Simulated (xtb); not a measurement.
C6H12, charge +2, singlet, geometry from GFN2-xTB of the parent state (a state made from the parent by changing its charge); xtb with GFN2-xTB.

Input for xtb:
```
$ xtb mol.xyz --gfn 2 --chrg 2 --uhf 0 --json

# file mol.xyz
18

C     -0.67842356     1.14566580    -0.71500841
C      0.72752875     1.22303846    -0.09487871
C      1.41426761    -0.10742425    -0.14976745
C      0.67842356    -1.14566580     0.71500841
C     -0.72752875    -1.22303846     0.09487871
C     -1.41426761     0.10742425     0.14976745
H     -0.62464672     0.81515136    -1.75139328
H     -1.17730116     2.11212942    -0.67533345
H      1.26233163     1.96163156    -0.70888014
H      0.67697377     1.60144391     0.92725319
H      1.51121961    -0.46166252    -1.17719904
H      2.42054828    -0.04330111     0.28820410
H      1.17730116    -2.11212942     0.67533345
H      0.62464672    -0.81515136     1.75139328
H     -1.26233163    -1.96163156     0.70888014
H     -0.67697377    -1.60144391    -0.92725319
H     -1.51121961     0.46166252     1.17719904
H     -2.42054828     0.04330111    -0.28820410
```

Task: What does xtb print? Leave out banner, timings and long lists.

Result: 
```
   ID    Z sym.   atoms
    1    6 C      1-6
    2    1 H      7-18

           -------------------------------------------------
          |                Calculation Setup                |
           -------------------------------------------------

           -------------------------------------------------
          |                 G F N 2 - x T B                 |
           -------------------------------------------------

          ...................................................
          :                      SETUP                      :
          :.................................................:
          :  # basis functions                  36          :
          :  # atomic orbitals                  36          :
          :  # shells                           24          :
          :  # electrons                        34          :
          :  max. iterations                   250          :
          :  Hamiltonian                  GFN2-xTB          :
          :  restarted?                      false          :
          :  GBSA solvation                  false          :
          :  PC potential                    false          :
          :  electronic temp.          300.0000000     K    :
          :  accuracy                    1.0000000          :
          :  -> integral cutoff          0.2500000E+02      :
          :  -> integral neglect         0.1000000E-07      :
          :  -> SCF convergence          0.1000000E-05 Eh   :
          :  -> wf. convergence          0.1000000E-03 e    :
          :  Broyden damping             0.4000000          :
          :  net charge                          2          :
          :  unpaired electrons                  0          :
          ...................................................

 iter      E             dE          RMSdq      gap      omega  full diag
   1    -18.0576510 -0.180577E+02  0.278E+00    0.54       0.0  T
   2    -18.0706476 -0.129966E-01  0.169E+00    0.35       1.0  T
   3    -18.0717738 -0.112623E-02  0.352E-01    0.21       1.0  T
   4    -18.0717932 -0.193988E-04  0.108E-01    0.21       1.0  T
   5    -18.0718069 -0.136558E-04  0.305E-02    0.23       1.0  T
   6    -18.0718117 -0.483344E-05  0.141E-02    0.23       1.7  T
   7    -18.0718120 -0.232692E-06  0.220E-03    0.23      10.7  T
   8    -18.0718120 -0.227977E-07  0.395E-04    0.23      59.7  T
   9    -18.0718120 -0.127301E-09  0.493E-05    0.23     478.2  T

[...]
         :: total energy             -17.790562165488 Eh    ::
[...]

 ---------------------------------------------------------------------------
     #   Z sym  total        # sym  WBO       # sym  WBO       # sym  WBO
 ---------------------------------------------------------------------------
     1   6 C    3.890 --     7 H    0.955     8 H    0.950     2 C    0.870
                             6 C    0.870
     2   6 C    3.943 --     3 C    1.136    10 H    0.948     1 C    0.870
                             9 H    0.730
     3   6 C    3.943 --     2 C    1.136    11 H    0.948     4 C    0.870
                            12 H    0.730
     4   6 C    3.890 --    14 H    0.955    13 H    0.950     5 C    0.870
                             3 C    0.870
     5   6 C    3.943 --     6 C    1.136    16 H    0.948     4 C    0.870
                            15 H    0.730
     6   6 C    3.943 --     5 C    1.136    17 H    0.948     1 C    0.870
                            18 H    0.730
     7   1 H    0.976 --     1 C    0.955
     8   1 H    0.970 --     1 C    0.950
     9   1 H    0.926 --     2 C    0.730
    10   1 H    0.975 --     2 C    0.948
    11   1 H    0.975 --     3 C    0.948
    12   1 H    0.926 --     3 C    0.730
    13   1 H    0.970 --     4 C    0.950
    14   1 H    0.976 --     4 C    0.955
    15   1 H    0.926 --     5 C    0.730
    16   1 H    0.975 --     5 C    0.948
    17   1 H    0.975 --     6 C    0.948
    18   1 H    0.926 --     6 C    0.730
 ---------------------------------------------------------------------------

Topologies differ in total number of bonds
Writing topology from bond orders to xtbtopo.mol

molecular dipole:
                 x           y           z       tot (Debye)
 q only:       -0.000       0.000      -0.000
   full:       -0.000       0.000      -0.000       0.000
molecular quadrupole (traceless):
                xx          xy          yy          xz          yz          zz
 q only:        6.895       2.207       2.645       0.599      -4.991      -9.539
  q+dip:        6.874       2.749       2.119       0.145      -4.068      -8.993
   full:        7.860       3.390       2.079       0.186      -4.643      -9.939

           -------------------------------------------------
          | TOTAL ENERGY              -17.790562165488 Eh   |
          | GRADIENT NORM               0.076414816331 Eh/α |
          | HOMO-LUMO GAP               0.228660642427 eV   |
           -------------------------------------------------

normal termination of xtb
```
